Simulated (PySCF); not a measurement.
Input for PySCF:
```python
from pyscf import gto, scf, dft, solvent

mol = gto.Mole()
mol.atom = '''
    O    -1.073710   -0.429261   -0.004282
    C    -0.046169    0.187518    0.001412
    O     1.150280    0.118270    0.001940
    H    -0.335546    1.362823    0.010264
'''
mol.basis = '6-31+g*'
mol.charge = 0
mol.spin = 1
mol.verbose = 4
mol.build()

mf = dft.UKS(mol)
mf.xc = 'pbe0'
mf = mf.PCM()
mf.with_solvent.method = 'IEF-PCM'
mf.with_solvent.eps = 46.826
mf.kernel()
```

What does this run give for the <S^2>, total energy, nuclear repulsion energy, number of basis functions, HOMO energy?


```
Property                         Result
-------------------------  ------------
<S^2>                             0.757
total energy               -188.8866 Eh
nuclear repulsion energy     64.1669 Eh
number of basis functions            56
HOMO energy                    -9.16 eV
```

These values belong to the state on which the SCF converged, which isn't shown to be the lowest.

Roughly what does it cost on one core?

around 13 core-seconds (rough).
